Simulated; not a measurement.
Results of a calculation; reference values are marked as such.
Fm, 100 electrons, occupied as [Rn] 5f12 7s2.

Level of theory: scalar-relativistic Kohn-Sham, PBEsol, spin-unpolarised, spherical densities, point nucleus (a radial shooting solver on a logarithmic mesh with Libxc functionals).

Energy parts (eV):
part                       energy
total                  -944931.24
kinetic                1161227.65
electron-nucleus      -2438782.95
Hartree                 347398.82
exchange-correlation    -14774.76

Orbitals (lengths in bohr, moments of r in powers of bohr; r(90%) holds 90 % of the orbital's charge):
orbital,occ.,eigenvalue (eV),<r>,<r^2>,r(90%),<1/r>
1s,2,-142949.0,0.01196,0.0002039,0.0224,145.0
2s,2,-27620.44,0.05021,0.003014,0.0788,34.16
2p,6,-22140.69,0.04812,0.002845,0.0789,26.91
3s,2,-7152.290,0.1299,0.01937,0.191,12.45
3p,6,-5662.094,0.1364,0.02162,0.204,10.45
3d,10,-4545.750,0.1247,0.01815,0.193,9.592
4s,2,-1906.022,0.2791,0.08786,0.399,5.454
4p,6,-1421.773,0.3048,0.1055,0.439,4.665
4d,10,-996.5770,0.3150,0.1140,0.464,4.207
4f,14,-566.4221,0.3047,0.1078,0.467,3.869
5s,2,-437.2811,0.5659,0.3579,0.797,2.525
5p,6,-282.0140,0.6432,0.4644,0.913,2.137
5d,10,-136.4350,0.7433,0.6276,1.08,1.794
5f,12,-4.9956,1.125,1.596,1.83,1.207
6s,2,-60.1590,1.250,1.749,1.78,1.063
6p,6,-24.9627,1.610,2.937,2.35,0.8031
7s,2,-4.0763,3.827,16.71,5.69,0.3256

The highest occupied level is 7s at -4.076 eV. Summed over all electrons, <r^2> = 87.31 bohr^2, which gives a Langevin (diamagnetic) susceptibility term of -69.1 x 10^-6 cm^3/mol. The density falls to 0.001 e/bohr^3 at r = 5.00 bohr.

Timing: the calculation behind this took 2.7 s (wall time) on one thread (processor not recorded).
